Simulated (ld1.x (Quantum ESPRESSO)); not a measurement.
Np: what ld1.x (Quantum ESPRESSO) 7.5 does with a changed input

Command:

```bash
ld1.x < Np.in > Np.out
```

Input:

```
&input
   title='Np', zed=93., rel=1, dft='PZ', iswitch=3,
   config='[Rn] 5f4 6d1 7s1 7p1',
   nld=4, rlderiv=4.45, eminld=-2.0, emaxld=5.0, deld=0.02
 /
 &inputp
   pseudotype=2, tm=.true., lloc=-1, rcloc=4.05,
   nlcc=.false.,
   file_pseudopw='Np.UPF', file_wfcaegen='ae.wfc', file_wfcncgen='nc.wfc', file_beta='beta', file_chi='chi'
 /
4
7S  1  0   1.00   0.00  0.15  0.15  0.0
7P  2  1   1.00   0.00  4.10  4.10  0.0
6D  3  2   1.00   0.00  2.95  2.95  0.0
5F  4  3   4.00   0.00  1.80  1.80  0.0
 &test
   configts(1)='5f4 6d1 7s1 7p1'
 /
```

This is an input that runs to its end, with one change: radius of 7S set to 0.15 bohr.

**Question.** How does the run end?

**Answer.** The program stops in the test that follows the generation: "run_pseudo: Errors in PS-KS equation".

```
       (This warning will only be printed once per wavefunction)

       Warning: n=3, l=2 expected 0 nodes, found *
       Setting wfc to zero for this iteration
       (This warning will only be printed once per wavefunction)

 %%%%%%%%%%%%%%%%%%%%%%%%%%%%%%%%%%%%%%%%%%%%%%%%%%%%%%%%%%%%%%%%%%%%%%%%%%%%%%
     Error in routine run_pseudo (1):
     Errors in PS-KS equation
 %%%%%%%%%%%%%%%%%%%%%%%%%%%%%%%%%%%%%%%%%%%%%%%%%%%%%%%%%%%%%%%%%%%%%%%%%%%%%%

     stopping ...
```

Time and hardware: of two timed runs behind this (1 unconverged or failed), the shorter lasted 3.6 s of wall time and the longer 3.9 s, on one thread (processor not recorded).
